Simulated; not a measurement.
Reactions of `C[CH](F)[AlH2]`.

Isolated molecules relaxed with PBE0-D4/def2-TZVP; ΔE leaves out vibrations. CCSD(T)/CBS is the MP2 limit (def2-TZVPP, def2-QZVPP) plus CCSD(T) − MP2 in def2-TZVPP, frozen cores. This one scheme is used for every species. Double bonds are as drawn, so ΔE can hold a change between cis and trans. DFT in def2-TZVPP. B3LYP here is the variant with VWN-RPA as its local correlation; programs differ in this. For Br, Se outer-core shells are correlated without core-valence functions, which leaves a few kJ/mol of doubt a bond. Scalar relativity is left out up to krypton. Each species was taken in one conformer, which may not be the lowest.

```tsv
reaction	MP2/CBS(def2) (kcal/mol)	B3LYP-D4 (kcal/mol)	B2PLYP (kcal/mol)
`C[CH](F)[AlH2]` + `BC1(O)CC1` → `O[C]1([AlH2])CC1` + `BC(C)F`	3.6	1.9	2.1
`C[CH](F)[AlH2]` + `OC[SiH2][SiH3]` → `[AlH2][O]C[SiH2][SiH3]` + `CCF`	-43.5	-42.8	-43.5
`C[CH](F)[AlH2]` + `P[SeH]` → `C[Se]P` + `F[CH2][AlH2]`	0.9	1.7	1.6
`C[CH](F)[AlH2]` + `C#CO` → `C#COC(C)F` + `[AlH3]`	3.0	2.4	2.1
`C[CH](F)[AlH2]` + `C/C=C(\C)Br` → `C/C=[C](\[AlH2])Br` + `CC(C)F`	-13.8	-12.8	-13.4
```

Problem. Give the CCSD(T)/CBS values in the same order. (Estimate.)

Solution. The program gave: 2.6, -42.3, 1.8, 2.6, -14.0 kcal/mol.

Largest T1 diagnostic: 0.014, for `[AlH2][O]C[SiH2][SiH3]`.

Wall-clock times of runs on species here (4 to 14 atoms): PBE0-D4/def2-TZVPP single point (16 runs), 0.35 to 4.9 s each; CCSD(T)/def2-TZVPP single point (16 runs), 0.85 s to 17 min each. They ran on 2 to 4 threads of various Arm Neoverse and Intel Xeon processors (where recorded). Some hosts were shared, so the times are rough. The program was a development build.
